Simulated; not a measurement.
The cluster Ti₃C₃: single points at one geometry.

```yaml
crystal:
  periodic: [false, false, false]
  atoms:
    - {symbol: Ti, position_ang: [-1.304863, -0.442011, -1.045362]}
    - {symbol: Ti, position_ang: [0.743009, -1.513475, -0.801154]}
    - {symbol: Ti, position_ang: [-0.887331, 1.334957, 0.593442]}
    - {symbol: C, position_ang: [0.803375, 0.749132, 1.009498]}
    - {symbol: C, position_ang: [0.625262, 0.383763, -0.445206]}
    - {symbol: C, position_ang: [0.020547, -0.512357, 0.688792]}
basis:
  gaussian: {orbitals: def2-TZVP, initial_orbitals: start.molden}
hamiltonian: {xc: {name: BHLYP}, dispersion: d4}
scf: {omitted_lower_state_checks: [starts]}
output: {orbitals: {seedname: orbitals}}
```

The file start.molden holds the orbitals of an earlier run on this structure, at another level or in another basis.

```sh
$ dft run in.yaml --threads 4 --pin off --events-out ev --progress --plain --max-ram 4787MiB
```

Shortened log:

```
Functional definition: BHLYP
2223 factors; their error is unknown
mean field evaluation 1: about -72439.8355 eV, gradient 1.1e1 eV
mean field evaluation 2: about -72440.1886 eV, gradient 7.6e-1 eV
mean field evaluation 4: about -72440.9739 eV, gradient 4.0e-1 eV
mean field evaluation 8: about -72440.9743 eV, gradient 2.0e-5 eV
mean field evaluation 16: about -72440.9743 eV, gradient 8.4e-5 eV
mean field -72440.97425898 eV, -2662.1567017615 hartree, gradient 7.2e-6 eV, S^2 0.000000; 0 other end points of the search recorded, 0 dependent functions left out
reference -72440.97440538 eV, -2662.1567071419 hartree; 42, 42 occupied and 186, 186 virtual orbitals, 2223 factors
Total energy: -72441.46807495 eV, -2662.1748491637 hartree
Checks for a lower state left out: starts
```

Hardware: 4 threads of Arm Neoverse V1 on a shared host. Wall time 34 s, peak host memory 1.3 GiB.

As the first input, with `gaussian: {orbitals: def2-SVP, initial_orbitals: start.molden}`, `correlation: {method: ccsd_t}` and without the key `hamiltonian` (abridged; 3.4 min):

```
Functional definition: HF
mean field evaluation 16: about -72317.4113 eV, gradient 3.2e1 eV
mean field evaluation 32: about -72318.1045 eV, gradient 1.9e1 eV
mean field evaluation 64: about -72319.9375 eV, gradient 8.1e0 eV
mean field evaluation 96: about -72319.3837 eV, gradient 1.4e1 eV
mean field evaluation 128: about -72325.1829 eV, gradient 5.7e-1 eV
mean field evaluation 160: about -72325.1332 eV, gradient 1.4e0 eV
mean field -72325.51405846 eV, -2657.9136176543 hartree, gradient 6.6e-6 eV, S^2 0.000000; 1 other end points of the search recorded, 0 dependent functions left out; unrestricted orbitals would lower it
mean field evaluation 192: about -72327.6795 eV, gradient 2.6e0 eV
mean field evaluation 224: about -72325.5004 eV, gradient 1.2e-1 eV
mean field evaluation 256: about -72325.4790 eV, gradient 3.3e-1 eV
mean field evaluation 288: about -72328.4893 eV, gradient 5.2e-2 eV
mean field evaluation 320: about -72328.2497 eV, gradient 3.2e-1 eV
mean field evaluation 352: about -72323.9527 eV, gradient 9.4e-1 eV
[...]
cycle  25  -35.91843947 eV  change    1.4e-4 eV  update   2.7e-4
cycle  26  -35.91862258 eV  change   -1.8e-4 eV  update   2.4e-4
cycle  27  -35.91865913 eV  change   -3.7e-5 eV  update   2.1e-4
cycle  28  -35.91880194 eV  change   -1.4e-4 eV  update   1.9e-4
cycle  29  -35.91889681 eV  change   -9.5e-5 eV  update   1.7e-4
cycle  30  -35.91890914 eV  change   -1.2e-5 eV  update   1.5e-4
cycle  31  -35.91886814 eV  change    4.1e-5 eV  update   1.3e-4
cycle  32  -35.91880648 eV  change    6.2e-5 eV  update   1.1e-4
cycle  33  -35.91867004 eV  change    1.4e-4 eV  update   8.8e-5
cycle  34  -35.91864433 eV  change    2.6e-5 eV  update   7.4e-5
cycle  35  -35.91854855 eV  change    9.6e-5 eV  update   6.2e-5
cycle  36  -35.91853429 eV  change    1.4e-5 eV  update   5.1e-5
perturbative correction -4.23665470 eV, -0.1556941886 hartree
WARN: the results are in doubt because among natural orbitals full CI differs from the method by -0.139 eV
Total energy: -72365.66924745 eV, -2659.3892936315 hartree
In doubt: among natural orbitals full CI differs from the method by -0.139 eV
Checks for a lower state left out: starts
```

First input, but with `hamiltonian: {xc: pbe, dispersion: d4}`, `output: {forces: true, orbitals: {seedname: orbitals}}` (abridged; 7.5 s):

```
Functional definition: PBE
mean field -72428.98030285 eV, -2661.7159320037 hartree, gradient 2.5e-5 eV, S^2 0.000000
Total energy: -72429.26896116 eV, -2661.7265400007 hartree
Atom 0 force    -0.137169    -0.013602    -0.067463 eV/Å
Atom 1 force     0.363776    -0.716679    -0.377517 eV/Å
Atom 2 force    -0.825073     0.513646    -0.047226 eV/Å
Atom 3 force     1.006041     0.166601     0.690500 eV/Å
Atom 4 force    -0.026680     0.302379    -0.450890 eV/Å
Atom 5 force    -0.380896    -0.252345     0.252596 eV/Å
Dipole moment:    -0.610375    -0.151541    -0.440673 e Å
Checks for a lower state left out: starts
```

The first input with `hamiltonian: {xc: pbe0, dispersion: d4}` (abridged; 16 s):

```
Functional definition: PBE0
mean field -72428.18316770 eV, -2661.6866378272 hartree, gradient 1.5e-5 eV, S^2 0.000000
Total energy: -72428.42527155 eV, -2661.6955349797 hartree
Checks for a lower state left out: starts
```

As the first input, with `hamiltonian: {xc: {name: PBE-QIDH}}` and without the key `output` (abridged; 26 s):

```
Functional definition: PBE-QIDH
mean field -72397.80299297 eV, -2660.5701869983 hartree, gradient 2.4e-6 eV, S^2 0.000000; unrestricted orbitals would lower it
18 core orbitals not correlated: weight in the atoms' cores, before any rotation towards them, 1.000 or more for the frozen orbitals, at most 0.000 for the correlated occupied ones
second order -57.63878602 eV of doubles, -0.00000000 eV of singles
Total energy: -72417.01593414 eV, -2661.2762495634 hartree
Checks for a lower state left out: starts
```

The first input with `hamiltonian: {xc: r2scan, dispersion: d4}` (abridged; 14 s):

```
Functional definition: r2SCAN
mean field -72445.37554436 eV, -2662.3184460160 hartree, gradient 1.9e-5 eV, S^2 0.000000
Total energy: -72445.42909338 eV, -2662.3204139062 hartree
Checks for a lower state left out: starts
```

Geometry: PBE0-D4/def2-SVP.

Correlated methods freeze 18 core orbitals; core or outer-core shells of Ti are correlated, in sets that lack core-valence functions. The restricted singlet is unstable towards broken spin symmetry at other levels; at BHLYP-D4/def2-TZVP, PBE-D4/def2-TZVP, PBE0-D4/def2-TZVP, r2SCAN-D4/def2-TZVP this wasn't settled. At CCSD(T)/def2-SVP the program marks the result for the charge 0 singlet as doubtful (large difference). At CCSD(T)/def2-SVP T1 of the charge 0 singlet is large (up to 0.117), so the single-reference result is doubtful. At CCSD(T)/def2-SVP, PBE-QIDH/def2-TZVP the restricted singlet (for correlated methods, its reference) is unstable: a solution with broken spin symmetry lies lower. No other spin state of charge 0 was run. The geometry of the singlet was relaxed on an unsound state (restricted singlet, unstable towards broken spin symmetry at other levels and untested here). Another isomer (quintet) lies 2.81 eV lower at PBE0-D4/def2-TZVP; other spin states weren't run for this one.
